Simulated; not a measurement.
Values are calculated unless marked as measured or tabulated.
All-electron atom: Sn XXIX in [Ne] 3s2 3p5.5 3d4 4f0.5 (fractional occupations, a model configuration).

Code: a radial shooting solver on a logarithmic mesh with Libxc functionals. Model: scalar-relativistic Kohn-Sham, PBEsol, spin-polarised, spherical densities, finite nucleus; open shells are filled with parallel spins first (spin-orbit coupling, left out, can overturn this in heavy ions); Fermi nuclear charge, rms radius 4.6519 fm.

Energy parts (Ry):
total: -11302.03692
kinetic: 11842.29561
electron-nucleus: -25254.59146
Hartree: 2351.06125
exchange-correlation: -240.80231

Orbitals (lengths in bohr, moments of r in powers of bohr; r(max) is where P^2 peaks):
orbital  occ.  eigenvalue (Ry)      <r^4>   r(max)  <1/r>
1s up       1        -2223.507  3.410e-06  0.01878  53.06
1s down     1        -2223.424  3.409e-06  0.01878  53.06
2s up       1        -412.2318  0.0005748   0.1059  12.17
2s down     1        -411.2562  0.0005715   0.1058  12.20
2p up       3        -379.8637  0.0004107  0.08475  11.70
2p down     3        -379.0911  0.0004076  0.08466  11.71
3s up       1        -140.2904    0.01957   0.2957  4.648
3s down     1        -139.0140    0.01980   0.2962  4.626
3p up       3        -129.8433    0.01918   0.2865  4.466
3p down   2.5        -128.5300    0.01946   0.2870  4.444
3d up       4        -115.4338    0.01406   0.2322  4.263
3d down     0        -113.9139    0.01437   0.2329  4.250
4s up       0        -68.47895     0.2701   0.6218  2.318
4s down     0        -67.89275     0.2732   0.6244  2.308
4p up       0        -64.38248     0.2892   0.6283  2.234
4p down     0        -63.79175     0.2929   0.6312  2.225
4f up     0.5        -53.66263     0.2047   0.5018  1.993
4f down     0        -52.96561     0.2114   0.5077  1.974

The highest occupied level is 4f up at -730.12 eV. The configuration is held as typed, so some empty levels lie below it. The density falls to 0.001 e/bohr^3 at r = 1.23 bohr. The electron density at the nucleus is 1.963e+05 e/bohr^3 (large components only). The spin density at the nucleus is -16.30 e/bohr^3 (1s -5.38, 2s -34.48, 3s 23.56). Spin moment in Bohr magnetons: 5. Summed over all electrons, <r^2> = 1.520 bohr^2, which gives a Langevin (diamagnetic) susceptibility term of -1.2 x 10^-6 cm^3/mol.

The calculation behind this took 0.13 s (wall time) on one thread (processor not recorded).
